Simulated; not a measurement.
Reactions of C2H7BOS (`COBCS`).

Calculated with an electronic-structure code (gas phase, PBE0-D4/def2-TZVP geometries, no zero-point term in ΔE). CBS: MP2 limit from def2 TZ/QZ plus the TZ coupled-cluster correction, frozen cores. This one scheme is used for every species, atoms too. DFT in def2-TZVPP. No spin–orbit coupling; open shells (•) take unrestricted orbitals. Spin–orbit coupling would lower the free atoms: a little for B, C, O, S. Bonds to Br are less sure, by a few kJ/mol each and by 10 to 20 or more in all where they break to atoms, as the def2 sets lack core-valence functions. Scalar relativity is left out up to krypton. One conformer a species, not always the lowest.

| reaction | B2PLYP (kJ/mol) | CCSD(T)/CBS(def2) (kJ/mol) |
| --- | --- | --- |
| `COBCS` → B• + 2 C• + 7 H• + O• + S• | 4485 | 4520 |
| `COBCS` + HCl → `SCBCl` + CH₃OH | 60 | 59 |
| `COBCS` + CH₃NH₂ → `COBCN` + CH₃SH | 11 | 12 |
| `COBCS` + CH₄ → `CBOC` + CH₃SH | 7 | 8 |
| `COBCS` + HCl → `COBCCl` + H₂S | 15 | 17 |
| `COBCS` → `[CH2]` (triplet) + `COBS` | 348 | 360 |
| `COBCS` + H₂S → `COBS` + CH₃SH | -66 | -62 |
| `COBCS` + HBr → `COBBr` + CH₃SH | -77 | -75 |
| `COBCS` → `BCS` + `C=O` | 259 | 267 |
| `COBCS` + H₂O → `COBO` + CH₃SH | -131 | -120 |

Largest T1 diagnostic: 0.015, for `C=O`.

Wall times of runs on species here (2 to 13 atoms): PBE0-D4/def2-TZVPP single point (19 runs), 0.2 to 5 s each; PBE0-D4/def2-TZVP vibrational analysis (16 runs), 0.8 s to 2.8 min each. They ran on 2 to 4 threads of various AMD EPYC, Arm Neoverse and Intel Xeon processors (where recorded). Some hosts were shared, so the times are rough. The program was a development build.
